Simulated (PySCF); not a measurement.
Ligands exchanged one at a time, Al N(CH3)2-I. Gas-phase values, no solvent. One relaxed conformer stands for each flexible species; it need not be the lowest. Strings in code marks are SMILES.

The four lowest singlet excitations (Tamm–Dancoff). The numbers are results of M06-2X/def2-TZVP // B3LYP-D3(BJ)/def2-SVP run with PySCF, not measurements. Excitations are Tamm–Dancoff values on a coarser integration grid. The basis has no diffuse functions, so Rydberg states are missing or too high.

```json
[
 {"state": "S1", "energy (eV)": "4.93", "wavelength (nm)": "251", "oscillator strength": "0.004"},
 {"state": "S2", "energy (eV)": "5.43", "wavelength (nm)": "228", "oscillator strength": "0.004"},
 {"state": "S3", "energy (eV)": "5.62", "wavelength (nm)": "220", "oscillator strength": "0.142"},
 {"state": "S4", "energy (eV)": "6.06", "wavelength (nm)": "205", "oscillator strength": "0.091"}
]
```

### Question
Name which member gives these states.
(A) `C[N](C)[Al]([I])[I]` (C–N–Al–I torsion 0°)
(B) `C[N](C)[Al]([I])[N](C)C` (C–N–Al–I torsion -20°, I–Al–N–C torsion -20°)
(C) `C[N](C)[Al]([N](C)C)[N](C)C`

### Answer
B, `C[N](C)[Al]([I])[N](C)C` (C–N–Al–I torsion -20°, I–Al–N–C torsion -20°)
